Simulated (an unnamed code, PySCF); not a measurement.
Ce(MeCOO)3 in two programs

Ce(MeCOO)3 (singlet in the valence; each metal's 4f electrons, 1 of them, lie in its core potential, out of spins and levels; a saddle point, relaxed within its symmetry), relaxed with PySCF 2.14.0, RKS PBE, Ce lcecp-1-SVP with ECP47, O def2-SVP, C def2-SVP, H def2-SVP; non-relativistic Hamiltonian with scalar-relativistic core potentials where named; density fitting; no spin-orbit coupling:

```xyz
22

Ce    0.0000    0.0000    0.0011
O     2.1870    0.0000    1.0987
O     2.1822    0.0000   -1.1274
C     2.8243    0.0000   -0.0173
C     4.3325    0.0001   -0.0089
H     4.7368    0.0001   -1.0360
H     4.6943    0.8891    0.5452
H     4.6943   -0.8890    0.5452
O    -1.0935    1.8940    1.0987
O    -1.0911    1.8898   -1.1274
C    -1.4122    2.4459   -0.0172
C    -2.1663    3.7521   -0.0089
H    -2.3685    4.1022   -1.0360
H    -3.1171    3.6208    0.5452
H    -1.5773    4.5099    0.5452
O    -1.0935   -1.8940    1.0987
O    -1.0911   -1.8898   -1.1274
C    -1.4121   -2.4460   -0.0172
C    -2.1662   -3.7521   -0.0089
H    -2.3683   -4.1022   -1.0360
H    -1.5772   -4.5099    0.5452
H    -3.1170   -3.6209    0.5452
```

There the HOMO–LUMO gap is 4.98 eV. The 4f levels lie in the core potential and are missing.

The same geometry by the unnamed code (PBE, PAW with the 4f shell of lanthanides and the 5f shell of actinides in the valence, a periodic box with 9 Å of vacuum; gaps over both spins; site moments in spheres, but by Gaussian weights under spin-orbit coupling, so that the two can't be compared; unpaired electrons at the start: 1, along z under spin-orbit coupling; the open shells may stand above their lowest state):

| spin-orbit coupling | U on f (eV) | gap (eV) | spin moment on Ce1 (μB) | orbital moment of its f shell (μB) | largest force component (eV/Å) |
| --- | --- | --- | --- | --- | --- |
| without | 5 | 5.00 | 0.95 | – | 0.31 |

(1) What does the run without spin-orbit coupling and with U = 0 eV give?

Semilocal functionals tend to give orbital moments well under those of Hund's rules.

Without U the plane-wave gap ends on 4f levels, which the Gaussian run lacks; U moves filled and empty 4f levels apart, though the lowest empty ones can remain 4f.

The spin-orbit runs use fully relativistic datasets of their own, so changes of a few hundredths of an eV needn't come from the coupling.

An lcecp potential fixes the number of 4f electrons, so in runs with it no electron can move into or out of that shell.

Results:

(1) gap (eV): 0.34, spin moment on Ce1 (μB): 0.95, largest force component (eV/Å): 0.31. It took 66 s on 4 threads of Arm Neoverse V2, with other jobs on the host, peak memory 2.7 GiB.
